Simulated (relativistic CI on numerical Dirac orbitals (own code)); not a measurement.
# Line list: Electric-dipole lines, Bh⁸³⁺

These numbers are calculated, not measured: Dirac-Coulomb-Breit CI, KLI orbitals optimised for each configuration, model QED (radiative potential, 1s self-energy scaled to tabulated hydrogen-like ionisation energies), unscaled Slater integrals (own radial code, finite nucleus).

Configurations in the expansion (outside the closed core [Ne]): 3s2.3p6.3d6, 3s2.3p5.3d7, 3s2.3p4.3d8, 3s.3p6.3d7, 3p6.3d8, 3s.3p5.3d8, 3s2.3p6.3d5.4s, 3s2.3p6.3d5.4p, 3s2.3p4.3d7.4s, 3s2.3p6.3d5.4d, 3s2.3p5.3d6.4s, 3s2.3p6.3d5.4f, 3s2.3p4.3d7.4p, 3s2.3p6.3d4.4s2, 3s2.3p5.3d6.4p, 3s2.3p4.3d7.4d, 3s2.3p6.3d4.4s.4p, 3s.3p5.3d7.4s, 3s2.3p6.3d5.5s, 3s2.3p5.3d5.4s2, 3s.3p6.3d6.4s, 3s2.3p6.3d5.5p, 3s2.3p6.3d5.5f, 3p6.3d7.4s, 3s.3p6.3d6.4p, 3p6.3d7.4p, 3s.3p6.3d5.4s2, 3s2.3p6.3d5.6s, 3p6.3d6.4s2. Levels of other configurations are missing.

```csv
λ vac (Å),Lower,Upper,A (s⁻¹),gf,Branching (%)
2.5177,3s2.3p6.3d6 3F_4 [1],3s2.3p5.3d6.4s 3F°_4 [396],9.84e+13,8.42e-01,99.7
2.5311,3s2.3p6.3d6 3F_4 [1],3s2.3p5.3d6.4s 3F°_4 [381],1.17e+14,1.01e+00,99.5
2.5351,3s2.3p6.3d6 3P_2 [2],3s2.3p5.3d6.4s 3D°_3 [385],1.54e+14,1.04e+00,93.2
2.5353,3s2.3p6.3d6 3F_4 [1],3s2.3p5.3d6.4s 5F°_5 [377],7.58e+13,8.03e-01,99.7
2.5393,3s2.3p6.3d6 3F_4 [1],3s2.3p5.3d6.4s 3G°_5 [375],1.20e+14,1.27e+00,99.5
2.7228,3s2.3p6.3d6 3F_4 [1],3s2.3p6.3d5.4p 3F°_4 [308],5.41e+13,5.41e-01,99.6
2.7302,3s2.3p6.3d6 3F_4 [1],3s2.3p6.3d5.4p 3G°_5 [299],4.20e+13,5.17e-01,99.7
4.4777,3s2.3p6.3d6 3H_5 [20],3s2.3p5.3d7 3F°_4 [169],6.68e+13,1.81e+00,41.3
4.4777,3s2.3p6.3d6 1I_6 [21],3s2.3p5.3d7 3G°_5 [172],9.78e+13,3.23e+00,57.1
4.5047,3s2.3p6.3d6 1G_4 [43],3s2.3p5.3d7 1G°_4 [196],1.08e+14,2.95e+00,78.8
4.5058,3s2.3p5.3d7 3I°_7 [51],3s2.3p4.3d8 3H_6 [215],1.40e+14,5.54e+00,70.7
4.5110,3s2.3p6.3d6 3D_3 [10],3s2.3p5.3d7 3D°_2 [154],6.71e+13,1.02e+00,45.3
4.5126,3s2.3p6.3d6 3H_6 [6],3s2.3p5.3d7 3G°_5 [152],9.49e+13,3.19e+00,62.4
4.5154,3s2.3p6.3d6 3G_5 [8],3s2.3p5.3d7 3G°_5 [152],4.28e+13,1.44e+00,28.2
4.5223,3s2.3p6.3d6 5D_4 [4],3s2.3p5.3d7 3F°_4 [151],4.71e+13,1.30e+00,33.5
4.5233,3s2.3p6.3d6 1G_4 [12],3s2.3p5.3d7 3F°_3 [156],9.07e+13,1.95e+00,60.6
4.5242,3s2.3p6.3d6 5D_3 [5],3s2.3p5.3d7 3F°_4 [151],3.93e+13,1.09e+00,27.9
4.5401,3s2.3p6.3d6 3G_5 [8],3s2.3p5.3d7 3F°_4 [151],3.80e+13,1.06e+00,27.0
4.5583,3s2.3p6.3d6 1I_6 [21],3s2.3p5.3d7 3I°_6 [164],5.41e+13,2.19e+00,79.6
4.7505,3s2.3p5.3d7 5G°_6 [30],3s.3p6.3d7 5F_5 [166],1.02e+14,3.81e+00,61.1
12.204,3s2.3p6.3d6 3F_4 [1],3s2.3p5.3d7 3D°_3 [39],1.02e+13,1.59e+00,91.1
12.216,3s2.3p6.3d6 5D_4 [4],3s2.3p5.3d7 3G°_3 [66],5.78e+12,9.05e-01,66.0
12.233,3s2.3p6.3d6 3H_6 [6],3s2.3p5.3d7 3G°_5 [69],9.11e+12,2.25e+00,81.5
12.237,3s2.3p6.3d6 3G_5 [8],3s2.3p5.3d7 3F°_4 [70],8.94e+12,1.81e+00,82.4
12.429,3s2.3p6.3d6 1I_6 [21],3s2.3p5.3d7 1H°_5 [95],8.45e+12,2.15e+00,85.8
12.467,3s2.3p6.3d6 3F_4 [1],3s2.3p5.3d7 3F°_4 [37],8.29e+12,1.74e+00,98.6
12.687,3s2.3p6.3d6 5D_3 [5],3s2.3p5.3d7 3D°_3 [57],5.06e+12,8.55e-01,90.6
12.736,3s2.3p6.3d6 3H_6 [6],3s2.3p5.3d7 3H°_6 [61],5.07e+12,1.60e+00,96.2
12.754,3s2.3p6.3d6 5D_4 [4],3s2.3p5.3d7 3F°_4 [55],3.30e+12,7.24e-01,79.0
12.763,3s2.3p6.3d6 3P_2 [2],3s2.3p5.3d7 3P°_2 [36],4.47e+12,5.45e-01,97.9
```

Terms are leading LS components. Brackets give the number of a level in order of energy, since labels repeat. The list gives strong lines, with weight on those to low levels, without lines whose two gauges differ by over a factor of 2.5, among the lowest 400 of 9726 levels, so that lines to higher ones, which can be the strongest, are missing. Levels whose partners in the same complex of configurations lie outside the list can be far off, and so can their lines. Rates are taken at the computed energies, electric ones in the length gauge.

At this charge energies of transitions that change n are usually good to better than 1 %, and those within a shell (Δn = 0) to a few per cent.

LS names give the leading component of a level, which can be under half, so a name can repeat, a term be missing and a line seem to break the LS rules.

Time and hardware: the run behind this took 22 s (wall time) on one thread (processor not recorded).
